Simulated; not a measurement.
The numbers below are computed, except where a source is named.
Pb3+, configuration [Xe] 4f14 5d10 6s1 (the NIST ground configuration).

Code: a radial shooting solver on a logarithmic mesh with Libxc functionals. Model: Dirac Kohn-Sham, exchange-only B88, spin-unpolarised, spherical densities, point nucleus.

Energy parts (hartree):
part                   energy
total             -20923.3437
kinetic            24370.8087
electron-nucleus  -52894.8521
Hartree             7986.8299
exchange            -386.1302

Orbitals (lengths in bohr, moments of r in powers of bohr):
| orbital | occ. | eigenvalue (hartree) | <r^2> |
|---|---|---|---|
| 1s1/2 | 2 | -3234.580 | 0.0003571 |
| 2s1/2 | 2 | -578.8551 | 0.005361 |
| 2p1/2 | 2 | -555.8789 | 0.003774 |
| 2p3/2 | 4 | -475.3760 | 0.004956 |
| 3s1/2 | 2 | -139.6922 | 0.03475 |
| 3p1/2 | 2 | -129.3377 | 0.03158 |
| 3p3/2 | 4 | -111.3763 | 0.03792 |
| 3d3/2 | 4 | -94.38109 | 0.02892 |
| 3d5/2 | 6 | -90.55971 | 0.03064 |
| 4s1/2 | 2 | -32.39320 | 0.1667 |
| 4p1/2 | 2 | -27.91456 | 0.1691 |
| 4p3/2 | 4 | -23.51655 | 0.2004 |
| 4d3/2 | 4 | -16.22912 | 0.2083 |
| 4d5/2 | 6 | -15.40861 | 0.2191 |
| 4f5/2 | 6 | -5.97417 | 0.2435 |
| 4f7/2 | 8 | -5.78923 | 0.2503 |
| 5s1/2 | 2 | -6.28679 | 0.8171 |
| 5p1/2 | 2 | -4.75853 | 0.9382 |
| 5p3/2 | 4 | -3.93442 | 1.136 |
| 5d3/2 | 4 | -1.82522 | 1.823 |
| 5d5/2 | 6 | -1.72761 | 1.950 |
| 6s1/2 | 1 | -1.34389 | 4.961 |

The highest occupied level is 6s1/2 at -36.569 eV. Summed over all electrons, <r^2> = 39.71 bohr^2, which gives a Langevin (diamagnetic) susceptibility term of -31.5 x 10^-6 cm^3/mol.

Timing: the run behind this took 0.23 s of wall time on one thread (processor not recorded).
